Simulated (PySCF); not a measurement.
## A survey of ²⁹Si NMR shifts

- shielding tensors at PBE0/pcSseg-1 (GIAO)
- GFN2-xTB geometry
- run in PySCF 2.14
- one conformer, one averaged value for each set of equivalent atoms, non-relativistic Hamiltonian, no solvent

Shieldings were converted by a linear fit to measured shifts: ²⁹Si: δ = 279.94 − 0.822σ (rms 8.9 ppm, 72 shifts, 25.8 ppm with the 6 outliers that the fit left out vs TMS, solution or neat liquid). Occasional misses reach two or three times the rms, and more in compound classes unlike the fitted ones.

(1) Give the ²⁹Si shifts of `CC[Si@@H]1[SiH2][SiH2][SiH2][Si@H]1F`, `C[Si@@H]1[SiH2][SiH2][SiH2][Si@@H]1CF`, `[SiH3]O[SiH](O[SiH3])O[SiH2]P`, `[SiH3]CC([SiH3])[SiH3]`, `CC[Si@@H]1[SiH2][SiH2][Si@@H]1[SiH2]F`, `CC#CCC[SiH](C)C`.

(2) Order these by ²⁹Si shift, lowest first.
A. C#Cc1c(CC)cnnc1[SiH3]
B. O=C(O)[C@@H]1C[SiH2][C@@H]1F
C. C#CCCC(C)(C)[SiH3]
D. CCC[C@@H]1C[Si@@H](CF)N1

Answers

(1) 
```json
{"compound": "[CH3:1][CH2:2][Si@@H:3]1[SiH2:4][SiH2:5][SiH2:6][Si@H:7]1[F:8]", "environment": "Si7: silicon bonded to F, 2 Si, H, in a 5-membered ring", "δ (ppm)": "33.4"}
{"compound": "[CH3:1][CH2:2][Si@@H:3]1[SiH2:4][SiH2:5][SiH2:6][Si@H:7]1[F:8]", "environment": "Si3: silicon bonded to C, 2 Si, H, in a 5-membered ring", "δ (ppm)": "-61.8"}
{"compound": "[CH3:1][CH2:2][Si@@H:3]1[SiH2:4][SiH2:5][SiH2:6][Si@H:7]1[F:8]", "environment": "Si5: silicon bonded to 2 Si, 2 H, in a 5-membered ring", "δ (ppm)": "-108.8"}
{"compound": "[CH3:1][CH2:2][Si@@H:3]1[SiH2:4][SiH2:5][SiH2:6][Si@H:7]1[F:8]", "environment": "Si6: silicon bonded to 2 Si, 2 H, in a 5-membered ring", "δ (ppm)": "-110.0"}
{"compound": "[CH3:1][CH2:2][Si@@H:3]1[SiH2:4][SiH2:5][SiH2:6][Si@H:7]1[F:8]", "environment": "Si4: silicon bonded to 2 Si, 2 H, in a 5-membered ring", "δ (ppm)": "-110.7"}
{"compound": "[CH3:1][Si@@H:2]1[SiH2:3][SiH2:4][SiH2:5][Si@@H:6]1[CH2:7][F:8]", "environment": "Si6: silicon bonded to C, 2 Si, H, in a 5-membered ring", "δ (ppm)": "-62.4"}
{"compound": "[CH3:1][Si@@H:2]1[SiH2:3][SiH2:4][SiH2:5][Si@@H:6]1[CH2:7][F:8]", "environment": "Si2: silicon bonded to C, 2 Si, H, in a 5-membered ring", "δ (ppm)": "-69.5"}
{"compound": "[CH3:1][Si@@H:2]1[SiH2:3][SiH2:4][SiH2:5][Si@@H:6]1[CH2:7][F:8]", "environment": "Si5: silicon bonded to 2 Si, 2 H, in a 5-membered ring", "δ (ppm)": "-103.1"}
{"compound": "[CH3:1][Si@@H:2]1[SiH2:3][SiH2:4][SiH2:5][Si@@H:6]1[CH2:7][F:8]", "environment": "Si3: silicon bonded to 2 Si, 2 H, in a 5-membered ring", "δ (ppm)": "-103.4"}
{"compound": "[CH3:1][Si@@H:2]1[SiH2:3][SiH2:4][SiH2:5][Si@@H:6]1[CH2:7][F:8]", "environment": "Si4: silicon bonded to 2 Si, 2 H, in a 5-membered ring", "δ (ppm)": "-105.8"}
{"compound": "[SiH3:1][O:2][SiH:3]([O:4][SiH3:5])[O:6][SiH2:7][PH2:8]", "environment": "Si7: silicon bonded to O, P, 2 H", "δ (ppm)": "-23.3"}
{"compound": "[SiH3:1][O:2][SiH:3]([O:4][SiH3:5])[O:6][SiH2:7][PH2:8]", "environment": "Si1/5: silicon bonded to O, 3 H (×2)", "δ (ppm)": "-42.4"}
{"compound": "[SiH3:1][O:2][SiH:3]([O:4][SiH3:5])[O:6][SiH2:7][PH2:8]", "environment": "Si3: silicon bonded to 3 O, H", "δ (ppm)": "-70.2"}
{"compound": "[SiH3:1][CH2:2][CH:3]([SiH3:4])[SiH3:5]", "environment": "Si4/5: silicon bonded to C, 3 H (×2)", "δ (ppm)": "-60.1"}
{"compound": "[SiH3:1][CH2:2][CH:3]([SiH3:4])[SiH3:5]", "environment": "Si1: silicon bonded to C, 3 H", "δ (ppm)": "-65.6"}
{"compound": "[CH3:1][CH2:2][Si@@H:3]1[SiH2:4][SiH2:5][Si@@H:6]1[SiH2:7][F:8]", "environment": "Si7: silicon bonded to F, Si, 2 H", "δ (ppm)": "7.9"}
{"compound": "[CH3:1][CH2:2][Si@@H:3]1[SiH2:4][SiH2:5][Si@@H:6]1[SiH2:7][F:8]", "environment": "Si3: silicon bonded to C, 2 Si, H, in a 4-membered ring", "δ (ppm)": "-28.4"}
{"compound": "[CH3:1][CH2:2][Si@@H:3]1[SiH2:4][SiH2:5][Si@@H:6]1[SiH2:7][F:8]", "environment": "Si4: silicon bonded to 2 Si, 2 H, in a 4-membered ring", "δ (ppm)": "-80.9"}
{"compound": "[CH3:1][CH2:2][Si@@H:3]1[SiH2:4][SiH2:5][Si@@H:6]1[SiH2:7][F:8]", "environment": "Si5: silicon bonded to 2 Si, 2 H, in a 4-membered ring", "δ (ppm)": "-84.2"}
{"compound": "[CH3:1][CH2:2][Si@@H:3]1[SiH2:4][SiH2:5][Si@@H:6]1[SiH2:7][F:8]", "environment": "Si6: silicon bonded to 3 Si, H, in a 4-membered ring", "δ (ppm)": "-95.5"}
{"compound": "CC#CCC[SiH](C)C", "environment": "silicon bonded to 3 C, H", "δ (ppm)": "-20.4"}
```

(2) A (-65.4 ppm, silicon bonded to C, 3 H), C (-52.1 ppm, silicon bonded to C, 3 H), B (-23.8 ppm, silicon bonded to 2 C, 2 H, in a 4-membered ring), D (-1.7 ppm, silicon bonded to 2 C, N, H, in a 4-membered ring).

Timing: 10 timed runs behind this (PBE0/pcSseg-1 NMR shielding; inputs of 15 to 23 atoms) took 20 s to 2.4 min of wall time each (median 76 s), on one thread of various Arm Neoverse and Intel Xeon processors. The hosts were shared with other jobs.
